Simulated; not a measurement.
Q: These are the eigenvalues of the occupied orbitals of an atom or ion with whole-number occupations (Ry). Calculated with a radial shooting solver on a logarithmic mesh with Libxc functionals: scalar-relativistic Kohn-Sham, PBE, spin-polarised, spherical densities, finite nucleus; Fermi nuclear charge, rms radius of each element as measured or else 0.836 A^(1/3) + 0.57 fm.

orbital  eigenvalue
1s up     -6886.021
1s down   -6885.986
2s up     -1271.346
2s down   -1271.328
2p up     -1090.088
2p down   -1090.059
3s up     -334.1142
3s down   -334.0926
3p up     -282.4605
3p down   -282.4359
3d up     -231.3570
3d down   -231.3328
4s up     -103.0423
4s down   -102.9994
4p up     -86.02515
4p down   -85.97761
4d up     -66.80899
4d down   -66.75177
4f up     -45.68640
4f down   -45.61684
5s up     -43.25105
5s down   -42.94334
5p up     -37.56790

Which element is it, and in what charge state? The configuration may be excited. Open shells, if any, are filled with parallel spins first.

A: Z = 84, polonium, charge +20: Po20+ in [Kr] 4d10 4f14 5s2 5p2. The list shows which subshells hold electrons but not how many an open one holds; the 1s level, -3443 hartree, gives Z - s = 83.0 by -(Z - s)^2/2, which with screening and relativity narrows Z to a few neighbours, and the depths of the outer levels then fix element, charge and occupations together.

Run time: the run behind this took 0.25 s of wall time on one thread (processor not recorded).
